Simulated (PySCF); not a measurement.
Al(H)2(F)(OMe2) (C2H8AlFO), SMILES COC.[F][AlH2] (of its parts, which are bonded in the computed structure), neutral, multiplicity 1. Atoms are numbered in the order given.

```xyz
13

Al     0.2693    -1.2473    -0.1169
H      1.6358    -1.5844     0.6265
H      0.1218    -1.4465    -1.6938
F     -1.1675    -1.4810     0.7566
C      1.3584     1.4631    -0.4890
O      0.2602     0.7217     0.0340
C     -0.9979     1.4031     0.0295
H      1.4779     2.3958     0.0840
H      2.2544     0.8394    -0.3689
H      1.1956     1.6897    -1.5556
H     -1.2877     1.6519    -1.0049
H     -0.9157     2.3194     0.6344
H     -1.7203     0.7082     0.4736
```
Charge 0, spin multiplicity 1.

The structure is a stationary point at ωB97X-D3(BJ)/def2-SVP. The structure was generated by enumeration; whether it is a known compound was not checked.

These are PBE/def2-TZVP (PySCF) values and carry that method's errors.

Atomic charges (e):

```
atom  Mulliken  meta-Löwdin    IAO
----  --------  -----------  -----
Al1       0.33         0.67   0.84
H2       -0.14        -0.18  -0.24
H3       -0.15        -0.18  -0.24
F4       -0.37        -0.55  -0.58
C5       -0.23        -0.14      ?
O6       -0.10        -0.28      ?
C7       -0.24        -0.15      ?
H8        0.14         0.13      ?
H9        0.16         0.15      ?
H10       0.14         0.12      ?
H11       0.13         0.12      ?
H12       0.13         0.12      ?
H13       0.18         0.17      ?
```

Fill in the missing entries. (An estimate is asked for; the answer gives what the named calculation found.)


- C5, IAO: -0.23
- O6, IAO: -0.30
- C7, IAO: -0.23
- H8, IAO: 0.16
- H9, IAO: 0.18
- H10, IAO: 0.15
- H11, IAO: 0.15
- H12, IAO: 0.15
- H13, IAO: 0.19
